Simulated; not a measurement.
Task: These are the eigenvalues of the occupied orbitals of an atom or ion with whole-number occupations (hartree). Method: Dirac Kohn-Sham, relativistic LDA (MacDonald-Vosko exchange, VWN5 correlation), spin-unpolarised, spherical densities, finite nucleus; Fermi nuclear charge, rms radius of each element as measured or else 0.836 A^(1/3) + 0.57 fm; computed with a radial shooting solver on a logarithmic mesh with Libxc functionals.

| orbital | eigenvalue |
|---|---|
| 1s1/2 | -5473.673 |
| 2s1/2 | -1087.340 |
| 2p1/2 | -1055.011 |
| 2p3/2 | -820.8890 |
| 3s1/2 | -303.2484 |
| 3p1/2 | -288.0996 |
| 3p3/2 | -232.5610 |
| 3d3/2 | -208.8804 |
| 3d5/2 | -198.2978 |
| 4s1/2 | -100.6448 |
| 4p1/2 | -93.51928 |
| 4p3/2 | -78.12656 |
| 4d3/2 | -66.91609 |
| 4d5/2 | -64.17928 |
| 4f5/2 | -49.38868 |
| 4f7/2 | -48.60512 |
| 5s1/2 | -42.13315 |
| 5p1/2 | -39.03687 |
| 5p3/2 | -34.45373 |
| 5d3/2 | -29.73128 |
| 5d5/2 | -28.95125 |

Which element is it, and in what charge state? The configuration may be excited. Open shells, if any, fill j = l - 1/2 first.

Result: Z = 102, nobelium, charge +27: No27+ in [Xe] 4f14 5d7. The list shows which subshells hold electrons but not how many an open one holds; the 1s level, -5473.7 hartree, gives Z - s = 104.6 by -(Z - s)^2/2, which with screening and relativity narrows Z to a few neighbours, and the depths of the outer levels then fix element, charge and occupations together.

Time and hardware: the run behind this took 0.14 s of wall time on one thread (processor not recorded).
